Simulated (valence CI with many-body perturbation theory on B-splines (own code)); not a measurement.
## Hs²⁶⁺: M1 decay

Method: valence CI with perturbative core correlation (CI+MBPT): four valence electrons over a frozen Dirac-Fock core [Xe] 4f14 5d10, a basis of 8 s, 8 p, 9 d, 9 f, 6 g, 3 h, 2 i functions for each j, with the one-electron correlation potential Σ1, the two-electron term Σ2, the three-electron term Σ3, Breit, model QED; selected CI, second order for the rest, scaled by the run's own slope (own B-spline code, finite nucleus).

The last digits are not significant, and no measured levels were compared; by estimate large intervals hold to a few tenths of a per cent, small ones and those within an open d or f shell to about a per cent. Core correlation moves these levels by up to 13000 cm⁻¹, and in measured spectra 5 to 20 % of such shifts remained as error; rates that hang on mixing are uncertain with them. The start configuration was taken from a lighter ion of the sequence.

Lines 51 to 100 of 103 in falling wavelength, among levels below 124920 cm⁻¹, chosen from the decays that carry over 1 % of a level's rate. Wavelengths and rates use the calculated energies. S is in atomic units (e²a₀⁴ for E2 and M2, e²a₀⁶ for E3), for M1 in squared Bohr magnetons. Weak lines are less certain than strong ones. Lines between different terms over intervals too small for the method are left out, as are lines whose strength nearly cancels. The highest levels of a list are the least certain.

Levels are named by their leading jj configuration (3d3/2^4 stands for four electrons in 3d with j = 3/2), which in mixed levels can hold well under half, so a name can repeat and another be missing. Letters in brackets count levels of one name in rising energy.

```
λ vac (Å)                       Upper                       Lower  Type   A (s⁻¹)  S (a.u.)
     2111  (5f5/2^2 5f7/2 6s) J=2 [b]        (5f5/2^3 6s) J=2 [a]    M1  6.13e+02  1.07e+00
     2096     (5f5/2^3 5f7/2) J=2 [b]               (5f5/2^4) J=2    M1  4.82e+02  8.24e-01
     2051       (5f5/2^2 5f7/2^2) J=6     (5f5/2^3 5f7/2) J=5 [a]    M1  1.90e+03  7.89e+00
     2040      (5f5/2 5f7/2^2 6s) J=5  (5f5/2^2 5f7/2 6s) J=5 [b]    M1  1.54e+03  5.31e+00
     2023  (5f5/2^2 5f7/2 6s) J=2 [c]        (5f5/2^3 6s) J=2 [b]    M1  4.14e+02  6.36e-01
     2017  (5f5/2^2 5f7/2 6s) J=3 [b]        (5f5/2^3 6s) J=2 [a]    M1  1.14e+03  2.43e+00
     2016  (5f5/2^2 5f7/2 6s) J=3 [d]            (5f5/2^3 6s) J=3    M1  7.88e+02  1.68e+00
     2012     (5f5/2^3 5f7/2) J=4 [a]               (5f5/2^4) J=4    M1  1.83e+03  4.97e+00
     2012      (5f5/2 5f7/2 6s^2) J=5          (5f5/2^2 6s^2) J=4    M1  2.72e+03  9.03e+00
     1987      (5f5/2 5f7/2^2 6s) J=8  (5f5/2^2 5f7/2 6s) J=7 [a]    M1  9.92e+02  4.90e+00
     1985  (5f5/2^2 5f7/2 6s) J=1 [a]            (5f5/2^3 6s) J=1    M1  1.37e+03  1.20e+00
     1950  (5f5/2^2 5f7/2 6s) J=1 [b]        (5f5/2^3 6s) J=2 [b]    M1  2.23e+02  1.84e-01
     1918  (5f5/2^2 5f7/2 6s) J=2 [b]            (5f5/2^3 6s) J=1    M1  2.48e+02  3.25e-01
     1906      (5f5/2 5f7/2^2 6s) J=4  (5f5/2^2 5f7/2 6s) J=3 [a]    M1  1.61e+03  3.72e+00
     1899  (5f5/2^2 5f7/2 6s) J=5 [a]            (5f5/2^3 6s) J=4    M1  2.63e+03  7.34e+00
     1860          (5f7/2^2 6s^2) J=4      (5f5/2 5f7/2 6s^2) J=4    M1  1.48e+03  3.17e+00
     1858          (5f7/2^2 6s^2) J=4      (5f5/2 5f7/2 6s^2) J=3    M1  1.72e+03  3.69e+00
     1821  (5f5/2^2 5f7/2 6s) J=2 [d]            (5f5/2^3 6s) J=3    M1  6.72e+02  7.52e-01
     1819  (5f5/2 5f7/2^2 6s) J=6 [b]  (5f5/2^2 5f7/2 6s) J=7 [a]    M1  1.44e+02  4.17e-01
     1784  (5f5/2 5f7/2^2 6s) J=6 [b]  (5f5/2^2 5f7/2 6s) J=5 [b]    M1  1.60e+03  4.37e+00
     1782      (5f5/2 5f7/2^2 6s) J=4  (5f5/2^2 5f7/2 6s) J=4 [a]    M1  1.06e+03  2.00e+00
     1776  (5f5/2^2 5f7/2 6s) J=3 [d]        (5f5/2^3 6s) J=2 [b]    M1  8.22e+02  1.20e+00
     1743  (5f5/2^2 5f7/2 6s) J=5 [b]            (5f5/2^3 6s) J=5    M1  1.56e+03  3.36e+00
     1721      (5f5/2 5f7/2^2 6s) J=7  (5f5/2^2 5f7/2 6s) J=6 [a]    M1  3.54e+03  1.00e+01
     1720      (5f5/2 5f7/2 6s^2) J=3          (5f5/2^2 6s^2) J=4    M1  9.32e+01  1.23e-01
     1718      (5f5/2 5f7/2 6s^2) J=4          (5f5/2^2 6s^2) J=4    M1  9.59e+02  1.62e+00
     1718     (5f5/2^3 5f7/2) J=3 [a]               (5f5/2^4) J=4    M1  6.12e+02  8.05e-01
     1694  (5f5/2^2 5f7/2 6s) J=2 [c]        (5f5/2^3 6s) J=2 [a]    M1  3.98e+02  3.59e-01
     1682      (5f5/2^2 5f7/2 6s) J=0            (5f5/2^3 6s) J=1    M1  1.18e+03  2.09e-01
     1652       (5f5/2^2 5f7/2^2) J=6      (5f5/2 5f7/2 6s^2) J=5    M1  2.13e+03  4.64e+00
     1646  (5f5/2 5f7/2^2 6s) J=6 [a]  (5f5/2^2 5f7/2 6s) J=5 [a]    M1  4.10e+03  8.82e+00
     1642  (5f5/2^2 5f7/2 6s) J=1 [b]        (5f5/2^3 6s) J=2 [a]    M1  5.42e+02  2.67e-01
     1630         (5f5/2^3 5f7/2) J=1          (5f5/2^2 6s^2) J=2    M1  1.31e+02  6.32e-02
     1623  (5f5/2^2 5f7/2 6s) J=2 [d]        (5f5/2^3 6s) J=2 [b]    M1  5.92e+02  4.69e-01
     1606          (5f7/2^2 6s^2) J=4      (5f5/2 5f7/2 6s^2) J=5    M1  2.19e+02  3.03e-01
     1581      (5f5/2 5f7/2 6s^2) J=2          (5f5/2^2 6s^2) J=2    M1  1.57e+03  1.15e+00
     1578  (5f5/2^2 5f7/2 6s) J=4 [a]            (5f5/2^3 6s) J=4    M1  1.66e+03  2.18e+00
     1567  (5f5/2^2 5f7/2 6s) J=2 [c]            (5f5/2^3 6s) J=1    M1  6.88e+02  4.91e-01
     1560  (5f5/2 5f7/2^2 6s) J=6 [a]  (5f5/2^2 5f7/2 6s) J=6 [a]    M1  5.34e+01  9.78e-02
     1537      (5f5/2 5f7/2^2 6s) J=5  (5f5/2^2 5f7/2 6s) J=5 [a]    M1  4.98e+02  7.37e-01
     1514  (5f5/2^2 5f7/2 6s) J=6 [b]            (5f5/2^3 6s) J=5    M1  2.73e+02  4.57e-01
     1502  (5f5/2^2 5f7/2 6s) J=4 [b]            (5f5/2^3 6s) J=5    M1  2.79e+02  3.15e-01
     1492  (5f5/2^2 5f7/2 6s) J=3 [a]            (5f5/2^3 6s) J=4    M1  1.51e+02  1.30e-01
     1462      (5f5/2 5f7/2^2 6s) J=5  (5f5/2^2 5f7/2 6s) J=6 [a]    M1  5.36e+02  6.84e-01
     1456  (5f5/2^2 5f7/2 6s) J=5 [b]            (5f5/2^3 6s) J=4    M1  4.40e+02  5.53e-01
     1423  (5f5/2^2 5f7/2 6s) J=4 [c]            (5f5/2^3 6s) J=5    M1  3.17e+02  3.05e-01
     1326  (5f5/2 5f7/2^2 6s) J=6 [b]  (5f5/2^2 5f7/2 6s) J=6 [a]    M1  6.77e+02  7.61e-01
     1315  (5f5/2^2 5f7/2 6s) J=2 [d]            (5f5/2^3 6s) J=1    M1  6.35e+02  2.68e-01
     1283  (5f5/2^2 5f7/2 6s) J=4 [b]            (5f5/2^3 6s) J=4    M1  3.39e+02  2.39e-01
     1234  (5f5/2^2 5f7/2 6s) J=3 [b]            (5f5/2^3 6s) J=4    M1  2.70e+02  1.32e-01
```

Run time: the calculation behind this took 6.8 min of wall time on one thread of Intel Xeon at 2.3 GHz. The host was shared, so the time is rough.
